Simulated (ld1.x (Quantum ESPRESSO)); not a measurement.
## How hard is this Ce PAW potential?

ld1.x (Quantum ESPRESSO) 7.5 input, shortened:

```
&input
   title='Ce', zed=58., rel=1, dft='PZ', iswitch=3,
   config='[Xe] 4f1 5d1 6s1 6p0'
 /
 &inputp
   pseudotype=3, lpaw=.true., tm=.true., lloc=-1, rcloc=2.70,
   nlcc=.true., new_core_ps=.true., rcore=2.05,
   which_augfun='BESSEL', rmatch_augfun=2.76
 /
6
5S  1  0   2.00   0.00  2.62  3.26  0.0
6S  2  0   1.00   0.00  2.62  3.26  0.0
5P  2  1   6.00   0.00  3.12  4.14  0.0
6P  3  1   0.00   0.00  3.12  4.14  0.0
5D  3  2   1.00   0.00  4.22  4.64  0.0
5D  3  2   0.00   1.15  4.22  4.64  0.0
 &test
   configts(1)='5s2 5p6 5d1 6s1 6p0'
 /
```

The pseudo-atom Hamiltonian at the reference potential is diagonalised in spherical Bessel functions j_l(qr) that vanish at 20 bohr, with q² up to the cutoff. All-electron valence levels (Ry): 5s -3.4325, 6s -0.6433, 5p -2.1500, 6p -0.4127, 5d -0.6434.

Task: How do the lowest levels (Ry) of each channel move with the cutoff, and are there ghosts?

Result:

```csv
cutoff (Ry),s #1,s #2,p #1,p #2,p #3,d #1,f #1,Σ f·Δε (mRy)
8,-3.4324,-0.6393,-2.1500,-0.4127,-0.1313,-0.6434,-0.0892,4.5
10,-3.4325,-0.6428,-2.1500,-0.4127,-0.1313,-0.6434,-0.0893,0.6
12,-3.4325,-0.6429,-2.1500,-0.4127,-0.1313,-0.6434,-0.0894,0.5
15,-3.4325,-0.6431,-2.1500,-0.4127,-0.1313,-0.6434,-0.0894,0.2
400,-3.4325,-0.6433,-2.1500,-0.4127,-0.1313,-0.6434,-0.0894,0.0
```

Result: no extra level below or beside the all-electron valence levels (s, p, d, f tested); 10 mRy is reached at 8 Ry and 1 mRy at 10 Ry.

Test run stopped at test 1 of 9 (negative rho).

The run behind this took 1.1 s (wall time) on one thread (processor not recorded).
